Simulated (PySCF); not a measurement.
This PySCF input asks for the NMR shieldings of `CC1=[C](C#N)[GeH2][SiH2][SiH2]1`, C4H9GeNSi2; the geometry comes from GFN2-xTB.

```python
import basis_set_exchange as bse
import numpy as np
from pyscf import gto, dft
from pyscf.prop import nmr

atoms = """
C    -2.045507   -0.905563   -0.740139
C    -0.721000   -0.382822   -0.277732
C    -0.569742    0.876602    0.173510
C    -1.642942    1.774710    0.254430
N    -2.479565    2.558251    0.351163
Ge    1.169422    1.630183    0.765069
Si    2.487607   -0.297054    0.462084
Si    0.746067   -1.594068   -0.364948
H    -1.990309   -1.152617   -1.801060
H    -2.845151   -0.181380   -0.590264
H    -2.292008   -1.823929   -0.207096
H     1.367117    2.860420   -0.093483
H     0.906920    2.232293    2.127936
H     3.597610   -0.040068   -0.457252
H     3.078272   -0.743039    1.725224
H     0.363261   -2.771888    0.427508
H     0.862949   -2.028002   -1.764859
"""
names = dict.fromkeys(["C", "N", "Ge", "Si", "H"], "pcSseg-1")
basis = {el: gto.basis.parse(bse.get_basis(n, elements=[el], fmt="nwchem")) for el, n in names.items()}
mol = gto.M(atom=atoms, basis=basis, charge=0, verbose=0)
mf = dft.RKS(mol, xc="PBE0")
mf.grids.level = 2
mf.grids.alignment = dft.numint.BLKSIZE   # the property module wants whole blocks of grid points
mf.conv_tol = 1e-9
mf.kernel()

calc = nmr.RKS(mf)   # GIAO
C = mf.mo_coeff
Co = C[:, mf.mo_occ > 0]
resp = mf.gen_response(singlet=True, hermi=2)
def vind(x):   # induced exchange potential for any number of trial vectors
    d = np.einsum("pi,xij,qj->xpq", C, 2 * x.reshape(-1, C.shape[1], Co.shape[1]), Co, optimize=True)
    return np.einsum("xpq,pi,qj->xij", resp(d - d.transpose(0, 2, 1)), C, Co, optimize=True).ravel()
mo1, _ = nmr.rhf.solve_mo1(calc, with_cphf=vind)
sigma = calc.kernel(mo1)
for i, s in enumerate(sigma):   # ppm
    print("%2d %-2s %9.2f" % (i, mol.atom_pure_symbol(i), np.trace(s) / 3))
```

Question: Give the expected output.

Answer: 
```
 0 C     157.62
 1 C       4.96
 2 C      53.68
 3 C      65.35
 4 N     -68.05
 5 Ge   1497.56
 6 Si    478.32
 7 Si    400.32
 8 H      29.47
 9 H      28.35
10 H      29.44
11 H      26.95
12 H      26.90
13 H      28.32
14 H      28.32
15 H      27.12
16 H      27.10
```

These numbers come from an equivalent density-fitted implementation of the same equations, which agrees with the script to about 0.01 ppm for H and up to a few tenths of a ppm for heavy atoms, so last digits may differ.

Relativistic effects, spin–orbit coupling among them, are left out; they matter for Ge and for the light atoms bonded to it.

Size and cost of the density-fitted run: 219 basis functions, 53 s wall time on 1 thread of an Arm Neoverse V1, shared host; peak memory 0.93 GiB.
